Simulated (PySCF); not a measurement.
**A survey of 33S NMR shifts**

[PySCF 2.14: shielding tensors at PBE0/pcSseg-1 (GIAO); GFN2-xTB structure; isolated molecule; equivalent nuclei averaged; relativity neglected; single conformer]

Shieldings were converted by a linear fit to measured shifts: 33S (scatter 33.3 ppm rms vs sulfate, solution or neat liquid). Occasional misses reach two or three times the rms, and more in compound classes unlike the fitted ones.

Task: Give the 33S shifts of `CC(C)CS(=O)(=O)Cl`, `Cc1sccc1/C=C\O[SiH3]`.

Result: 
```tsv
compound	environment	δ (ppm)
CC(C)CS(=O)(=O)Cl	sulfonyl sulfur	9
Cc1sccc1/C=C\O[SiH3]	aromatic ring sulfur	-102
```

Task: Order these by 33S shift, lowest first.
A. C/C=C/O[SiH2]c1cccs1
B. [SiH3]COc1ccccc1S
C. C=C1C=C(O[SiH3])/C1=C\SC
D. C/C=C\[SiH2]C#CC(=S)OC
E. CCCCS(=O)(=O)Cl

Result: B (-387 ppm, thiol sulfur), C (-312 ppm, sulfide sulfur), A (-82 ppm, aromatic ring sulfur), E (10 ppm, sulfonyl sulfur), D (234 ppm, thione sulfur).

Cost: 7 timed runs behind this (PBE0/pcSseg-1 NMR shielding; inputs of 17 to 20 atoms) needed 34 s to 2.8 min of wall time each (median 62 s), on one thread of various Arm Neoverse and Intel Xeon processors (where recorded). Some hosts were shared with other jobs.
